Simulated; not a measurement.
CH6OS2Si (`CS[SiH](O)S`), relaxed with RKS PBE0-D4/def2-TZVP from a PBE-D4/def2-SVP geometry. The force threshold is 0.005 eV/Å; the program also tests the step.

Total charge 0; spin multiplicity 1.

Start:

```xyz
11

C    -0.108    0.454    1.942
S     1.132    0.012    0.656
Si   -0.176   -0.061   -1.052
O    -1.205   -1.382   -1.116
S     1.146   -0.126   -2.761
H    -0.895   -0.321    2.017
H     0.437    0.506    2.903
H    -0.569    1.439    1.735
H    -1.121    1.099   -1.006
H    -0.744   -2.240   -1.176
H     2.104    0.620   -2.143
```

```csv
step,energy (eV),largest force (eV/Å),largest move (Å)
1,-32721.4398,0.765,0.000
2,-32721.4977,0.414,0.039
3,-32721.5040,0.206,0.067
4,-32721.5091,0.078,0.041
5,-32721.5094,0.206,0.042
6,-32721.5105,0.024,0.022
7,-32721.5107,0.058,0.029
8,-32721.5109,0.028,0.017
9,-32721.5110,0.018,0.013
10,-32721.5110,0.008,0.024
11,-32721.5111,0.010,0.008
12,-32721.5111,0.004,0.004
```

End:

```xyz
11

C    -0.119    0.425    1.928
S     1.113   -0.019    0.666
Si   -0.147   -0.056   -1.036
O    -1.182   -1.326   -1.115
S     1.146   -0.146   -2.730
H    -0.848   -0.374    2.060
H     0.425    0.568    2.861
H    -0.626    1.353    1.667
H    -1.043    1.121   -1.010
H    -0.790   -2.202   -1.113
H     2.071    0.657   -2.177
```

Run time 51 s (4 threads of an Arm Neoverse V1 on a shared host); peak host memory 0.63 GiB.
